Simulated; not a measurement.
Ac, 89 electrons, occupied as [Rn] 6d1 7s2.

Calculated with a radial shooting solver on a logarithmic mesh with Libxc functionals: non-relativistic Kohn-Sham, LDA (Slater exchange, VWN5 correlation), spin-unpolarised, spherical densities, point nucleus; relativity is left out, which matters for an element this heavy.

Energy parts (eV):
| part | energy |
|---|---|
| total | -645358.76 |
| kinetic | 645170.93 |
| electron-nucleus | -1531620.54 |
| Hartree | 252048.51 |
| exchange-correlation | -10957.66 |

Orbitals (lengths in bohr, moments of r in powers of bohr; r(max) is where P^2 peaks):
orbital  occ.  eigenvalue (eV)   r(max)      <r^2>       <r^4>
1s          2        -93691.81  0.01129  0.0003862   3.754e-07
2s          2        -16126.09  0.06114   0.005946  0.00005909
2p          6        -15585.67  0.04732   0.004368  0.00003668
3s          2        -4008.801   0.1657    0.03605    0.001925
3p          6        -3745.767   0.1553    0.03294    0.001675
3d         10        -3252.897   0.1212    0.02501    0.001078
4s          2        -983.9164   0.3632     0.1646     0.03853
4p          6        -864.2839   0.3602     0.1659     0.04000
4d         10        -641.3890   0.3483     0.1666     0.04268
4f         14        -334.1075   0.2980     0.1623     0.04731
5s          2        -209.8836   0.7572     0.7188      0.7257
5p          6        -165.0401   0.7840     0.7936      0.9015
5d         10         -87.6956   0.8547      1.028       1.602
6s          2         -32.5715    1.640      3.599       18.63
6p          6         -20.2595    1.807      4.633       32.06
6d          1          -3.7493    2.471      11.71       249.7
7s          2          -3.4436    4.190      26.10        1030

The highest occupied level is 7s at -3.444 eV. Virial ratio -V/T = 2.00029. The density falls to 0.001 e/bohr^3 at r = 5.69 bohr. Summed over all electrons, <r^2> = 121.2 bohr^2, which gives a Langevin (diamagnetic) susceptibility term of -96 x 10^-6 cm^3/mol. The electron density at the nucleus is 5.076e+05 e/bohr^3.

Time and hardware: the run behind this needed 2.2 s (wall time) on one thread (processor not recorded).
